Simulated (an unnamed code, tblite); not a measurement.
Removing an electron: GaMe2I (C2H6GaI). Charge 0, multiplicity 1. Geometry: r2SCAN-D4/def2-SVP. The unnamed code, gas phase; energy differences of separate SCF runs; the oxidised species was run as a doublet alone.

| atom | x (Å) | y (Å) | z (Å) |
| --- | --- | --- | --- |
| Ga1 | 0.281 | 0.232 | 0.387 |
| C2 | -1.411 | 1.103 | -0.070 |
| H3 | -2.251 | 0.431 | 0.171 |
| H4 | -1.453 | 1.307 | -1.153 |
| H5 | -1.542 | 2.046 | 0.479 |
| C6 | 1.077 | -1.379 | -0.384 |
| H7 | 1.359 | -1.184 | -1.432 |
| H8 | 0.346 | -2.204 | -0.389 |
| H9 | 1.973 | -1.693 | 0.169 |
| I10 | 1.620 | 1.341 | 2.221 |

In the def2 sets I takes a core potential; there is no spin–orbit coupling. The xTB rows come from tblite.

```tsv
level	−HOMO (eV)	vertical IE (eV)	−LUMO (eV)	HOMO–LUMO gap (eV)
GFN1-xTB	10.75	13.57	5.19	5.56
GFN2-xTB	11.12	13.83	6.48	4.64
PBE-D4/def2-TZVP	6.00	8.81	1.91	4.09
r2SCAN-D4/def2-TZVP	6.28	8.95	1.68	4.60
PBE0-D4/def2-TZVP	7.12	9.09	1.13	5.98
```

Relaxing the oxidised species (r2SCAN-D4/def2-SVP) changes its energy by -0.08 eV at PBE-D4/def2-TZVP, so the adiabatic ionisation energy to this nearest minimum is 8.73 eV. At PBE0-D4/def2-TZVP it is 9.06 eV.    Raw xTB energy differences between charge states are shifted by several eV; the methods need an empirical correction for them.

Cost (inputs of 10 atoms), wall time on Arm Neoverse V1: r2SCAN-D4/def2-TZVP single point in the unnamed code (2 runs), 5.5 to 10 s each on 4 threads. The times give a sense of scale. The hosts were shared, and the unnamed code was a development build.
